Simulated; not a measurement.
The structure below was handed to an optimiser as a first guess. PbH3, start shape: trigonal planar.

```xyz
4

Pb     0.0000     0.0000     0.0000
H      1.8005     0.0000     0.0000
H     -0.9003     1.5593     0.0000
H     -0.9003    -1.5593     0.0000
```
Charge 0, spin multiplicity 2.

Task: Does this structure survive relaxation with frozen-core CCSD(T)/def2-TZVP with def2 ECPs, unrestricted, and what comes out?

Result: After 4 energy evaluations the energy has fallen by 9.89 kJ/mol and the intended bonds are there, in a shape that is trigonal planar. The end point (D3h): first-order saddle, 783i cm⁻¹. The lowest imaginary mode moves mainly H2, H3, H4. The symmetry of the start probably held the run here.
Displaced along the imaginary mode, the structure relaxes by a further 37.45 kJ/mol and now the bonds are those of the previous point, in a shape that is pyramidal, angles summing to 327° (now against before: H–Pb 1.77 against 1.73 Å; sorted bond angles differing by up to 11°). The end point (C3v): minimum.

Final distances Pb1–H2 1.774 Å, Pb1–H3 1.774 Å, Pb1–H4 1.774 Å; angles at Pb1 109, 109, 109°.

At the end point <S²> of the reference = 0.76. Frozen orbitals beyond the core potentials: 4. Spin–orbit coupling is left out, which matters for heavy atoms. Bonds are judged by distance (1.2 times the sum of covalent radii, 1.32 for bridging hydrogen, 1.5 where pieces are held stiffly; atoms across a flat four-ring of two O, N, S or halogen bridges, and doubly bridged s-block atoms, are not joined).
